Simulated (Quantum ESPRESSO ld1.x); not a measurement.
The run below uses ld1.x (Quantum ESPRESSO 7.5).

```
 &input
    zed=84.0,
    iswitch=1,
    rel=2,
    dft='BLYP',
    config='[He] 2s2',
    rel_dist='average',
    verbosity='high',
    lsmall=.true.,
    prefix='ld1',
    max_out_wfc=37,
    file_charge='ld1.rho',
 /
```

Command: `OMP_NUM_THREADS=1 ld1.x < ld1.in > ld1.out`

Output (excerpt):

```
     Program LD1 v.7.5 starts

     --------------------------- All-electron run ----------------------------

     dirac relativistic calculation

     atomic number is 84.00
     dft =BLYP   lsd =0 sic =0 latt =0  beta=0.20 tr2=1.0E-14
     Exchange-correlation= BLYP
                           (   1   3   1   3   0   0   0)
     mesh =2131 r(mesh) = 100.40211 a.u. xmin = -8.00 dx = 0.00800
     1 Ry =  13.60569312 eV, c = 137.03599908

     n l j   nl                  e(Ry)          e(Ha)          e(eV)
     Spin orbit split results
     1 0 0.5 1S 1( 2.00)   -7632.494694643   -3816.247347322-103845.3805782
     2 0 0.5 2S 1( 2.00)   -1905.255672185    -952.627836093 -25922.3239966
     Averaged results
     1 0     1S 1( 2.00)   -7632.494694643   -3816.247347322-103845.3805782
     2 0     2S 1( 2.00)   -1905.255672185    -952.627836093 -25922.3239966

     final scf error:  8.9E-15 reached in  12 iterations

     Etot =  -19506.514605 Ry,   -9753.257302 Ha, -265399.651609 eV

     Ekin =   24904.585509 Ry,   12452.292755 Ha,  338844.147796 eV
     Encl =  -44719.858376 Ry,  -22359.929188 Ha, -608444.669565 eV
     Eh   =     475.821082 Ry,     237.910541 Ha,    6473.875621 eV
     Exc  =    -167.062820 Ry,     -83.531410 Ha,   -2273.005460 eV
```

Run on one thread of a shared host, so times are rough (Intel(R) Xeon(R) Processor @ 2.60GHz): 0.45 s of CPU time, 0.87 s wall, 12 iterations on 2131 mesh points.
